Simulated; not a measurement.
Consider the redistribution: `[NH2][Al]([OH])[F]` + `C[CH2][Ga]([F])[F]` → `C[CH2][Al]([NH2])[OH]` + `[F][Ga]([F])[F]`.

Gas-phase electronic energies from the program, PBE0-D4/def2-TZVP geometries. CCSD(T)/CBS is the MP2 limit (def2-TZVPP, def2-QZVPP) plus CCSD(T) − MP2 in def2-TZVPP, frozen cores. Functionals use def2-TZVPP. B3LYP here is the variant with VWN-RPA as its local correlation; programs differ in this. HSE06 is defined as in plane-wave codes. For Ga outer-core shells are correlated without core-valence functions, which leaves a few kJ/mol of doubt a bond. Scalar relativity is left out up to krypton. Each species was taken in one conformer, which may not be the lowest.

```json
{"level": "LDA (SPW92)", "ΔE (kcal/mol)": "32.2", "difference from CCSD(T)/CBS": "-1.6"}
{"level": "PBE-D4", "ΔE (kcal/mol)": "30.8", "difference from CCSD(T)/CBS": "-3.0"}
{"level": "revPBE-D4", "ΔE (kcal/mol)": "30.3", "difference from CCSD(T)/CBS": "-3.5"}
{"level": "BLYP-D4", "ΔE (kcal/mol)": "32.1", "difference from CCSD(T)/CBS": "-1.7"}
{"level": "r2SCAN-D4", "ΔE (kcal/mol)": "31.5", "difference from CCSD(T)/CBS": "-2.3"}
{"level": "B97M-V", "ΔE (kcal/mol)": "30.4", "difference from CCSD(T)/CBS": "-3.4"}
{"level": "PBE0-D4", "ΔE (kcal/mol)": "31.2", "difference from CCSD(T)/CBS": "-2.6"}
{"level": "B3LYP-D4", "ΔE (kcal/mol)": "32.5", "difference from CCSD(T)/CBS": "-1.3"}
{"level": "r2SCANh-D4", "ΔE (kcal/mol)": "31.7", "difference from CCSD(T)/CBS": "-2.1"}
{"level": "r2SCAN0-D4", "ΔE (kcal/mol)": "31.8", "difference from CCSD(T)/CBS": "-2.0"}
{"level": "BHLYP-D4", "ΔE (kcal/mol)": "32.6", "difference from CCSD(T)/CBS": "-1.2"}
{"level": "CAM-B3LYP-D4", "ΔE (kcal/mol)": "32.5", "difference from CCSD(T)/CBS": "-1.3"}
{"level": "ωB97X-V", "ΔE (kcal/mol)": "30.7", "difference from CCSD(T)/CBS": "-3.1"}
{"level": "ωB97M-V", "ΔE (kcal/mol)": "31.4", "difference from CCSD(T)/CBS": "-2.4"}
{"level": "B2PLYP", "ΔE (kcal/mol)": "31.8", "difference from CCSD(T)/CBS": "-2.0"}
{"level": "PBE-QIDH", "ΔE (kcal/mol)": "31.0", "difference from CCSD(T)/CBS": "-2.8"}
{"level": "PBE", "ΔE (kcal/mol)": "31.0", "difference from CCSD(T)/CBS": "-2.8"}
{"level": "revPBE", "ΔE (kcal/mol)": "30.5", "difference from CCSD(T)/CBS": "-3.3"}
{"level": "r2SCAN", "ΔE (kcal/mol)": "31.6", "difference from CCSD(T)/CBS": "-2.2"}
{"level": "PBE0", "ΔE (kcal/mol)": "31.3", "difference from CCSD(T)/CBS": "-2.5"}
{"level": "B3LYP", "ΔE (kcal/mol)": "32.6", "difference from CCSD(T)/CBS": "-1.2"}
{"level": "r2SCANh", "ΔE (kcal/mol)": "31.8", "difference from CCSD(T)/CBS": "-2.0"}
{"level": "r2SCAN0", "ΔE (kcal/mol)": "31.9", "difference from CCSD(T)/CBS": "-1.9"}
{"level": "HSE06", "ΔE (kcal/mol)": "31.2", "difference from CCSD(T)/CBS": "-2.6"}
{"level": "BHLYP", "ΔE (kcal/mol)": "32.7", "difference from CCSD(T)/CBS": "-1.1"}
{"level": "CAM-B3LYP", "ΔE (kcal/mol)": "32.6", "difference from CCSD(T)/CBS": "-1.2"}
{"level": "LC-ωPBE", "ΔE (kcal/mol)": "31.3", "difference from CCSD(T)/CBS": "-2.5"}
{"level": "RPA@PBE/def2-TZVPP", "ΔE (kcal/mol)": "30.2", "difference from CCSD(T)/CBS": "-3.6"}
{"level": "HF/def2-SVP", "ΔE (kcal/mol)": "29.4", "difference from CCSD(T)/CBS": "-4.4"}
{"level": "MP2/def2-SVP", "ΔE (kcal/mol)": "27.6", "difference from CCSD(T)/CBS": "-6.2"}
{"level": "CCSD/def2-SVP", "ΔE (kcal/mol)": "27.8", "difference from CCSD(T)/CBS": "-6.0"}
{"level": "CCSD(T)/def2-SVP", "ΔE (kcal/mol)": "27.4", "difference from CCSD(T)/CBS": "-6.4"}
{"level": "HF/def2-TZVPP", "ΔE (kcal/mol)": "30.7", "difference from CCSD(T)/CBS": "-3.1"}
{"level": "CCSD/def2-TZVPP", "ΔE (kcal/mol)": "31.1", "difference from CCSD(T)/CBS": "-2.7"}
{"level": "CCSD(T)/def2-TZVPP", "ΔE (kcal/mol)": "30.7", "difference from CCSD(T)/CBS": "-3.1"}
{"level": "HF/def2-QZVPP", "ΔE (kcal/mol)": "30.4", "difference from CCSD(T)/CBS": "-3.4"}
{"level": "SCS-MP2/def2-QZVPP", "ΔE (kcal/mol)": "32.1", "difference from CCSD(T)/CBS": "-1.7"}
{"level": "HF/CBS(def2)", "ΔE (kcal/mol)": "30.4", "difference from CCSD(T)/CBS": "-3.4"}
{"level": "MP2/CBS(def2)", "ΔE (kcal/mol)": "34.3", "difference from CCSD(T)/CBS": "0.5"}
{"level": "CCSD/CBS(def2)", "ΔE (kcal/mol)": "34.2", "difference from CCSD(T)/CBS": "0.4"}
{"level": "CCSD(T)/CBS", "ΔE (kcal/mol)": "33.8", "difference from CCSD(T)/CBS": "0"}
```

Largest T1 diagnostic among the species: 0.015.

At CCSD(T), def2-SVP lies −6.4 kcal/mol from the extrapolated value and def2-TZVPP −3.1 kcal/mol. Leaving LDA and LC-ωPBE aside and taking each functional with its dispersion term where it has one, the values spread over 2.3 kcal/mol, from revPBE-D4 to BHLYP-D4. LDA lies +1.3 kcal/mol from PBE without D4.

CCSD(T)/CBS has its own doubt, a few kJ/mol and more with outer-core shells, so smaller differences from it don't rank the levels.

Wall-clock times of runs on species here (4 to 13 atoms): BLYP-D4/def2-TZVPP single point (4 runs), 0.55 to 2.2 s each; PBE0-D4/def2-TZVPP single point (4 runs), 0.7 to 3.1 s each; B3LYP-D4/def2-TZVPP single point (4 runs), 1 to 4.7 s each; r2SCANh-D4/def2-TZVPP single point (4 runs), 1.4 to 5.5 s each; wB97M-V/def2-TZVPP single point (4 runs), 2.8 to 12 s each; PBE0-D4/def2-TZVP vibrational analysis (4 runs), 17 s to 2.7 min each. They ran on 2 to 4 threads of Arm Neoverse V1 or Arm Neoverse V2 (where recorded). Some hosts were shared with other jobs. The program was a development build.
